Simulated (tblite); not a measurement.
Compound: C₄H₉FO₂Si.
Numbering: `[F:1][C@@H:2]1[CH2:3][CH2:4][C@H:5]([O:6][SiH3:7])[O:8]1` (hydrogens: H9 on C2; H10, H11 on C3; H12, H13 on C4; H14 on C5; H15, H16, H17 on Si7)

Structure optimised with GFN2-xTB, isolated species.

Problem. What internal coordinates does the optimisation give?

Solution. 
| bond | length (pm) |
| --- | --- |
| F1–C2 | 138.3 |
| C2–C3 | 153.8 |
| C3–C4 | 153.1 |
| C4–C5 | 153.5 |
| C5–O6 | 137.3 |
| O6–Si7 | 163.5 |
| C5–O8 | 141.3 |
| C2–O8 | 138.0 |
| C2–H9 | 109.7 |
| C3–H10 | 108.9 |
| C3–H11 | 108.7 |
| C4–H12 | 108.6 |
| C4–H13 | 108.9 |
| C5–H14 | 109.9 |
| Si7–H15 | 146.7 |
| Si7–H16, Si7–H17 | 145.7 |

Bonds in one row agree within 1 pm and their mean is given. A selection of angles:
| angle | degrees |
| --- | --- |
| F1–C2–C3 | 109.3 |
| F1–C2–O8 | 110.2 |
| F1–C2–H9 | 105.0 |
| C3–C2–O8 | 108.3 |
| C3–C2–H9 | 115.3 |
| O8–C2–H9 | 108.7 |
| C2–C3–C4 | 103.5 |
| C2–C3–H10 | 108.4 |
| C2–C3–H11 | 111.5 |
| C4–C3–H10 | 111.4 |
| C4–C3–H11 | 112.6 |
| H10–C3–H11 | 109.2 |
| C3–C4–C5 | 102.5 |
| C3–C4–H12 | 113.0 |
| C3–C4–H13 | 111.3 |
| C5–C4–H12 | 110.3 |
| C5–C4–H13 | 109.8 |
| H12–C4–H13 | 109.7 |
| C4–C5–O6 | 110.2 |
| C4–C5–O8 | 104.6 |
| C4–C5–H14 | 113.5 |
| O6–C5–O8 | 112.9 |
| O6–C5–H14 | 109.7 |
| O8–C5–H14 | 105.9 |
| C5–O6–Si7 | 127.4 |
| O6–Si7–H15 | 109.6 |
| O6–Si7–H16 | 96.9 |
| O6–Si7–H17 | 112.9 |
| H15–Si7–H16 | 113.6 |
| H15–Si7–H17 | 109.3 |
| C2–O8–C5 | 109.1 |

Torsions: F1–C2–C3–C4 -119° (anticlinal); C2–C3–C4–C5 19° (synperiplanar); C3–C4–C5–O6 89° (synclinal); C4–C5–O6–Si7 -159° (antiperiplanar); C4–C5–O8–C2 35° (synclinal); F1–C2–O8–C5 97° (anticlinal).

O8 (cyclic ether oxygen) is bent (angle 109.1°). Of the pairs four or more bonds apart, F1···Si7 is among the closest relative to their van der Waals radii: 3.49 Å, 98 % of the sum of Bondi's values. The 3 C–O bonds span 1.373 Å (C5–O6, drawn single) to 1.413 Å (C5–O8, drawn single), a spread of 0.040 Å. The 5-membered ring C2–C3–C4–C5–O8 has internal angles of 102.5° to 109.1° (sum 528°, against 540° for a flat polygon); it is puckered, 0.14 Å rms from its mean plane, widest ring torsion 35°. Si7 (oxygen-bound silicon) has angles from 96.9° to 114.1°.

Point group: C1 (no symmetry element, even within 0.4 Å). Its GFN2-xTB frequencies are all real (lowest 51 cm⁻¹). The numbers are those of one conformer. 3 starts were optimised and ended at 0.00, 0.07 and 0.09 kcal/mol (GFN2-xTB); the lowest of these is shown.

Hardware: one thread, Arm Neoverse V1 (aarch64), shared host with 64 logical CPUs at a one-minute load of 64. Cost: 1.3 s. That covers the optimisation of the geometry.

All values are computed, not measured.
